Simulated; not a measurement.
A made-up structure of C$_{2}$H$_{4}$BS (charge -1), singlet:

```xyz
8
angstrom
C -2.3305 -0.5064 -0.4500
B 1.4009 0.4444 0.2998
S 0.7001 -1.1716 -0.1417
C -1.0453 -0.7851 -0.3186
H -3.3726 -0.2865 -0.5579
H 1.2007 1.2087 -0.5358
H 2.5352 0.3190 0.4416
H 0.9322 0.8300 1.2766
```

It is relaxed with PBE-D4/def2-SVPD and then PBE0-D4/def2-TZVPD. Atoms count as bonded within 1.22 times the sum of their covalent radii (H–H: 0.88 Å). The end point is not checked to be a true minimum.

(1) Does its bonding change? (A judgement: the text doesn't fix the answer.)

## Answers

(1) By the calculation: No: no bond forms or breaks.

Where it ends: The first stage lowers the energy by 0.92 eV in 7 steps. It ends as C₂H₄BS ([BH3][S][C][CH]), total charge -1:
```
8
angstrom
C -2.2818 -0.5664 -0.4555
B 1.4091 0.5287 0.3187
S 0.5235 -1.1684 -0.1668
C -1.0957 -0.7973 -0.3285
H -3.3153 -0.3459 -0.5622
H 1.2499 1.3250 -0.5892
H 2.5726 0.1639 0.4144
H 0.9585 0.9129 1.3832
```

Labels in which every atom is bracketed show which atoms are joined, not bond orders.

For scale, one of the runs: PBE0-D4/def2-TZVPD relaxation, 193 basis functions, launched by `dft run in.yaml --threads 2 --pin off --events-out ev --progress --plain --max-ram 4352MiB`. The run took about 14 s on 2 CPU threads of an AMD EPYC 9R45 (shared host).
